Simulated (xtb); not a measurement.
C3H10OSi2, SMILES CC(=O)[SiH2]C[SiH3]. All values are semi-empirical tight-binding results from xtb (GFN2-xTB unless named), good for trends rather than for accurate numbers. Coordinates come from a GFN2-xTB optimisation. The structure was generated by enumeration, and PubChem lists no compound with its InChIKey, so it may never have been made. Other conformers were not sampled.

Optimised geometry:

Bonds (Å): C1–C2 1.506, C1–H7 1.088, C1–H8 1.088, C1–H9 1.088, C2–O3 1.211, C2–Si4 1.930, Si4–C5 1.889, Si4–H10 1.468, Si4–H11 1.468, C5–Si6 1.899, C5–H12 1.091, C5–H13 1.091, Si6–H14 1.464, Si6–H15 1.464, Si6–H16 1.465. Angles (°): C2–C1–H7 111.3, C2–C1–H8 108.9, C2–C1–H9 108.9, H7–C1–H8 109.9, H7–C1–H9 109.9, H8–C1–H9 107.8, C1–C2–O3 121.8, C1–C2–Si4 116.9, O3–C2–Si4 121.2, C2–Si4–C5 108.6, C2–Si4–H10 106.8, C2–Si4–H11 106.9, C5–Si4–H10 112.7, C5–Si4–H11 112.7, H10–Si4–H11 108.8, Si4–C5–Si6 115.3, Si4–C5–H12 108.7, Si4–C5–H13 108.7, Si6–C5–H12 109.0, Si6–C5–H13 109.0, H12–C5–H13 105.6, C5–Si6–H14 109.6, C5–Si6–H15 109.6, C5–Si6–H16 109.7, H14–Si6–H15 109.2, H14–Si6–H16 109.4, H15–Si6–H16 109.4.

| Item | Result |
|---|---|
| orbital gap | 2.74 eV |
| dipole moment | 2.32 D |
| zero-point energy | 70.3 kcal/mol |
| G − E(el) at 298.15 K (modified RRHO) | 47.6 kcal/mol |
| static polarisability (D4 model) | 97.2 bohr³ |
| solvation energy, GFN2-xTB/ALPB(water) | -2.2 kcal/mol |
| solvation energy, GFN2-xTB/ALPB(ch2cl2) | -6.5 kcal/mol |

Computed atomic charges and the Wiberg bond orders between heavy atoms:
charges (e) C1 -0.13, C2 0.12, O3 -0.36, Si4 0.44, C5 -0.25, Si6 0.44, H7 0.06, H8 0.05, H9 0.05, H10 -0.09, H11 -0.09, H12 0.03, H13 0.03, H14 -0.11, H15 -0.11, H16 -0.10. Bond orders C1–C2 1.02, C2–O3 1.91, C2–Si4 0.79, Si4–C5 0.94, C5–Si6 0.91.
